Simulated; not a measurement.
Co(NCS)2(THF)2 (C10H16CoN2O2S2) was relaxed with PBE-D4 (def2-SVP) in these states: neutral doublet, neutral quartet. The geometries follow in no particular order.

A:

```xyz
33

Co    0.259   -0.124   -1.080
N     1.869   -0.077   -1.912
C     3.038   -0.155   -2.182
S     4.614   -0.225   -2.514
N    -0.806   -0.431   -2.515
C    -1.724   -0.473   -3.291
S    -2.976   -0.558   -4.302
O    -1.345    0.333    0.002
C    -2.093   -0.833    0.469
C    -3.522   -0.332    0.642
C    -3.642    0.689   -0.500
C    -2.274    1.361   -0.482
H    -1.603   -1.184    1.398
H    -2.028   -1.623   -0.309
H    -4.260   -1.154    0.570
H    -3.649    0.159    1.629
H    -3.804    0.180   -1.473
H    -4.465    1.415   -0.350
H    -1.924    1.698   -1.476
H    -2.219    2.204    0.239
O     1.182   -0.257    0.675
C     1.698    1.019    1.169
C     2.871    0.642    2.065
C     3.440   -0.590    1.344
C     2.178   -1.314    0.890
H     0.861    1.532    1.681
H     2.027    1.623    0.296
H     3.602    1.468    2.157
H     2.519    0.379    3.084
H     4.046   -0.291    0.463
H     4.072   -1.223    1.997
H     2.294   -1.872   -0.057
H     1.764   -1.986    1.672
```

B:

```tsv
atom	x (Å)	y (Å)	z (Å)
Co1	-0.6012	0.6461	0.3689
N2	-1.5972	1.4945	-0.9655
C3	-2.4294	1.7169	-1.8092
S4	-3.5278	1.9780	-2.9540
N5	-0.4654	0.7199	2.2310
C6	-0.0723	0.9659	3.3441
S7	0.4894	1.2777	4.8179
O8	1.4023	0.8377	-0.1153
C9	2.3036	-0.0970	0.5606
C10	3.4562	0.7550	1.0918
C11	2.7934	2.1262	1.3028
C12	1.8626	2.2069	0.0997
H13	2.6128	-0.8632	-0.1788
H14	1.7337	-0.5859	1.3778
H15	3.8848	0.3361	2.0230
H16	4.2707	0.8246	0.3403
H17	2.2156	2.1379	2.2503
H18	3.5207	2.9604	1.3297
H19	0.9664	2.8432	0.2464
H20	2.3875	2.5411	-0.8228
O21	-0.9472	-1.3241	-0.1645
C22	-0.6725	-1.6533	-1.5644
C23	-1.8954	-2.4301	-2.0516
C24	-3.0219	-1.8818	-1.1600
C25	-2.3093	-1.7250	0.1770
H26	0.2723	-2.2328	-1.5966
H27	-0.5358	-0.6995	-2.1152
H28	-2.0835	-2.2700	-3.1311
H29	-1.7600	-3.5195	-1.8848
H30	-3.3721	-0.8981	-1.5360
H31	-3.8947	-2.5599	-1.0962
H32	-2.7323	-0.9456	0.8427
H33	-2.2538	-2.6821	0.7421
```

Judge from the bond lengths which geometry belongs to which state (an estimate).

A is the neutral doublet (Co1–O21 1.987 Å, Co1–O8 1.988 Å, Co1–N2 1.813 Å); B is the neutral quartet (Co1–O21 2.070 Å, Co1–O8 2.070 Å, Co1–N2 1.869 Å).

Of two timed runs behind this (PBE-D4/def2-SVP relaxation; inputs of 33 atoms), the shorter took 58 s of wall time and the longer 2 min, on one NVIDIA H100 GPU, with 2 threads of AMD EPYC 7R13. Launch command: `dft run in.yaml --threads 2 --pin off --events-out ev --progress --plain --max-ram 32768MiB --backend cuda --devices 0, --max-vram 18GiB`. The hosts and some GPUs were shared, so the times are rough. The program was a development build.
